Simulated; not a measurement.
`C[SiH2][GaH][Br]` + silanol → `[SiH3][O][GaH][Br]` + `C[SiH3]` at 500 K and 1 bar (cleavage of the Ga–Si bond).

Isolated molecules relaxed with PBE0-D4/def2-TZVP; ΔE leaves out vibrations. CCSD(T)/CBS adds triple-zeta CCSD(T) − MP2 to the extrapolated MP2 energy (def2 sets, frozen cores). This one scheme is used for every species. For Br, Ga outer-core shells are correlated without core-valence functions, which leaves a few kJ/mol of doubt a bond. Scalar relativity is left out up to krypton. One conformer a species, not always the lowest.

```tsv
species	CCSD(T)/CBS energy (Eh)	H − E (kJ/mol)	S (J/(mol·K))
`C[SiH2][GaH][Br]`	-4828.06334	211.5	461.9
`O[SiH3]`	-366.69042	127.5	292.9
`[SiH3][O][GaH][Br]`	-4864.03713	142.6	439.5
`C[SiH3]`	-330.73916	189.7	296.8
```

H − E and S are ideal-gas, rigid-rotor, harmonic terms from PBE0-D4/def2-TZVP, for one conformer and one mirror image of each species. 1 Eh = 2625.50 kJ/mol, R = 8.31446 J/(mol·K).

Task: By hand: ΔE, ΔH, ΔS and ΔG.

Result: ΔE = (-4864.03713) + (-330.73916) − (-4828.06334) − (-366.69042) = -0.02253 Eh = -59.2 kJ/mol. Δ(H − E) = 142.6 + 189.7 − 211.5 − 127.5 = -6.7, so ΔH = -65.9 kJ/mol. ΔS = 439.5 + 296.8 − 461.9 − 292.9 = -18.5 J/(mol·K). ΔG = -65.9 − 500 × (-18.5)/1000 = -56.7 kJ/mol.

Task: By hand: the equilibrium constant, and the temperature at which ΔG would vanish if ΔH and ΔS stayed fixed.

Result: log₁₀ K = −ΔG/(RT ln 10) = 5.9. ΔG = 0 at ΔH/ΔS = 3562 K, far beyond where these terms or the molecules hold.

ΔH outweighs TΔS. A doubt of 5 kJ/mol in ΔE shifts log₁₀ K by 0.5 here. Other conformers and mirror images would add mixing entropy, several J/(mol·K) or more a flexible species. Modes under 60 cm⁻¹, often nearly free rotors, make the harmonic entropy too high. These are equilibria of isolated gas molecules and say nothing of rates. Largest T1 diagnostic: 0.012 (customary marks: 0.02 for closed shells, 0.045 for open ones).

Wall-clock times of runs on species here (6 to 10 atoms): PBE0-D4/def2-TZVP relaxation (4 runs), 2.9 s to 2.7 min each; PBE0-D4/def2-TZVP vibrational analysis (4 runs), 18 s to 3.1 min each. They ran on 2 to 4 threads of AMD EPYC 7B13 or Arm Neoverse V2 (where recorded). Some hosts were shared with other jobs. The program was a development build.
